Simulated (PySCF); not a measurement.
Computed structure and properties of [Cm(NH3)3]3+

System: [Cm(NH3)3]3+ (octet); start: displaced along the imaginary mode (C3). Method: PySCF 2.14.0, UKS PBE0, Cm Stuttgart RSC 1997 with ECP60, N def2-SVP, H def2-SVP; non-relativistic Hamiltonian with scalar-relativistic core potentials where named; density fitting; no spin-orbit coupling.

Input of the relaxation:

```python
mol = gto.M(atom='''
Cm    -0.00000     0.00000     0.03699
N      2.45146     0.00133    -0.17285
H      2.95649    -0.52029     0.57355
H      2.83267    -0.41677    -1.04679
H      2.89612     0.93645    -0.14748
N     -1.22688     2.12236    -0.17285
H     -1.02766     2.82054     0.57355
H     -1.05541     2.66155    -1.04679
H     -2.25905     2.03989    -0.14748
N     -1.22458    -2.12369    -0.17285
H     -1.92883    -2.30025     0.57355
H     -1.77726    -2.24478    -1.04679
H     -0.63707    -2.97634    -0.14748''',
    basis={'Cm': 'Stuttgart RSC 1997', 'N': 'def2-SVP', 'H': 'def2-SVP'},
    ecp={'Cm': 'Stuttgart RSC 1997'},
    charge=3, spin=7)
mf = dft.UKS(mol, xc='PBE0')
mf.grids.atom_grid = (50, 194)  # f atoms: unpruned, at least (60, 302)
mf = mf.density_fit()  # fitting sets: Cm AutoAux, N def2-universal-JKFIT, H def2-universal-JKFIT
mf.conv_tol = 1e-08; mf.max_cycle = 55
mf.kernel(dm0)  # dm0: converged density of the start geometry
# quasi-Newton relaxation in Cartesian coordinates to a largest gradient under 0.00045 Eh/bohr, steps kept in the point group
```

Run from Python with OMP_NUM_THREADS=4; the lines above give its settings. Where DIIS fails, smearing, a level shift and second-order steps follow.
It took 2.6 min on 4 threads of Arm Neoverse V1 (shared host), from the converged density of the start.

Course of the relaxation:

| step | energy above end (eV) | largest force component within the symmetry (eV/Å) |
| --- | --- | --- |
| 0 | 0.1056 | 0.188 |
| 1 | 0.0960 | 0.091 |
| 2 | 0.0738 | 0.196 |
| 3 | 0.0527 | 0.153 |
| 4 | 0.0428 | 0.244 |
| 5 | 0.0266 | 0.139 |
| 6 | 0.0119 | 0.060 |
| 7 | 0.0053 | 0.081 |
| 8 | 0.0027 | 0.076 |
| 9 | 0.0011 | 0.077 |
| 10 | 0.0002 | 0.031 |
| 11 | 0.0000 | 0.020 |
| 12 | 0.0000 | 0.005 |

Relaxed geometry (C3):

```xyz
13

Cm    0.0000    0.0000    0.8169
N     2.2391   -0.0003   -0.1414
H     2.9419   -0.5135    0.4222
H     2.3415   -0.4211   -1.0818
H     2.6702    0.9350   -0.2526
N    -1.1193    1.9393   -0.1414
H    -1.0262    2.8045    0.4222
H    -0.8061    2.2383   -1.0818
H    -2.1448    1.8450   -0.2526
N    -1.1198   -1.9390   -0.1414
H    -1.9157   -2.2910    0.4222
H    -1.5354   -1.8172   -1.0818
H    -0.5254   -2.7800   -0.2526
```

```json
{"contact": "Cm1–N2 (NH3)", "Å": "2.436"}
{"contact": "Cm1–N6 (NH3)", "Å": "2.436"}
{"contact": "Cm1–N10 (NH3)", "Å": "2.436"}
```

On the finer grid (75, 302):

* HOMO: -24.41 eV
* LUMO: -17.05 eV
* Dipole about the centre of mass: 4.60 D
* Spin squared: 15.760
* Set of Mulliken populations of Cm1 outside the core potential: s 4.30, p 12.12, d 10.73, f 7.20
* D3(BJ) dispersion energy (not in the energies): -0.208 eV

```csv
atom,Mulliken (e),Löwdin (e),spin (e)
Cm1,1.65,0.97,7.06
N2,-0.33,0.14,-0.02
H3,0.26,0.18,0.00
H4,0.25,0.18,0.00
H5,0.26,0.18,0.00
N6,-0.33,0.14,-0.02
H7,0.26,0.18,0.00
H8,0.25,0.18,0.00
H9,0.26,0.18,0.00
N10,-0.33,0.14,-0.02
H11,0.26,0.18,0.00
H12,0.25,0.18,0.00
H13,0.26,0.18,0.00
```

On the grid (50, 194), as all that follows. Harmonic modes: 2 unstable but soft, so probably a saddle point, though modes this soft are near the noise (counted below −25 cm⁻¹); lowest -29 cm⁻¹ (negative: unstable), highest 3436 cm⁻¹, zero-point energy 3.085 eV.

Taking off one NH3 (charge 0, singlet; the rest: octet) in vacuum, both parts rigid, costs 4.00 eV; the small basis without counterpoise inflates it. Parting with an electron moved from the ligand to the metal can be far cheaper, even downhill.

Rigid scan of NH3 along the line from its metal:

| distance to N2 (Å) | energy (eV) |
| --- | --- |
| 2.14 | 0.510 |
| 2.24 | 0.197 |
| 2.34 | 0.043 |
| 2.44 | 0.000 |
| 2.54 | 0.033 |
| 2.64 | 0.118 |
| 2.84 | 0.378 |

One start shape was tried, so this needn't be the lowest isomer.

Open shells may have lower solutions than the one found.
